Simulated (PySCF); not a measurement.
CH3BO, charge +1, doublet, geometry from GFN2-xTB (a state made from the parent by changing its charge; the spin is typed, not shown lowest).

PySCF was given this input:
```python
from pyscf import gto, scf, dft

mol = gto.M(
    atom='''
B    -1.219616   -0.116777   -0.411831
H    -1.804596   -0.746424    0.417949
H    -1.501985    0.912460   -0.948607
H    -1.633522   -0.783471   -1.312797
O     1.233239    0.143631    0.447445
C     0.195379    0.008712    0.053841
''',
    basis='6-31g',
    charge=1,
    spin=1,
    verbose=4,
)

mf = dft.UKS(mol)
mf.xc = 'mn12l'
mf.kernel()
```

Problem. What is the computed HOMO energy (MN12L/6-31G run with PySCF)?

Solution. -15.64 eV

Problem. What is the computed number of basis functions (MN12L/6-31G)?

Solution. 33

Problem. What is the computed <S^2> (MN12L/6-31G)?

Solution. 0.753

Problem. Give the Mulliken (on the basis functions themselves) charges in atom order at the level MN12L/6-31G.

Solution. B1 -0.11, H2 0.23, H3 0.23, H4 0.32, O5 -0.13, C6 0.46

Problem. Give the total energy at the level MN12L/6-31G.

Solution. -139.3684 Eh

These values belong to the state on which the SCF converged, which isn't shown to be the lowest.
